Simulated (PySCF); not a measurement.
Input for PySCF:
```python
from pyscf import gto, scf, dft

mol = gto.M(
    atom='''
C     2.577312    0.497696   -1.026123
N     1.610230    0.506933    0.016884
C     0.439111    0.082381   -0.182931
C    -0.517471    0.112896    0.920521
N    -1.725005   -0.250611    0.963755
C    -2.451653   -0.803532   -0.132137
H     2.203329    0.097163   -1.979456
H     2.927638    1.520980   -1.171170
H     3.430870   -0.093508   -0.690273
H     0.115920   -0.308901   -1.158359
H    -0.108790    0.514896    1.842473
H    -2.821021   -1.780538    0.185152
H    -3.323774   -0.167583   -0.295289
H    -1.904545   -0.913404   -1.073518
''',
    basis='def2-svpd',
    charge=0,
    spin=0,
    verbose=4,
    max_memory=1800,
)

mf = dft.RKS(mol)
mf.xc = 'pbe'
mf = mf.density_fit(auxbasis='def2-universal-jkfit')
mf.kernel()
```

Question: What nuclear repulsion energy does DF-PBE/def2-SVPD run with PySCF give?

Answer: 218.1589 Eh

Question: What number of basis functions does DF-PBE/def2-SVPD give?

Answer: 184

Question: Estimate the dipole moment that DF-PBE/def2-SVPD returns for this input.

Answer: 2.65 D

Question: What HOMO energy does DF-PBE/def2-SVPD give?

Answer: -5.43 eV

Question: Give the total energy at the level DF-PBE/def2-SVPD.

Answer: -266.1731 Eh

Question: What is the computed HOMO-LUMO gap (DF-PBE/def2-SVPD)?

Answer: 2.86 eV

Question: Roughly what does it cost on one core?

Answer: roughly 50 core-seconds.
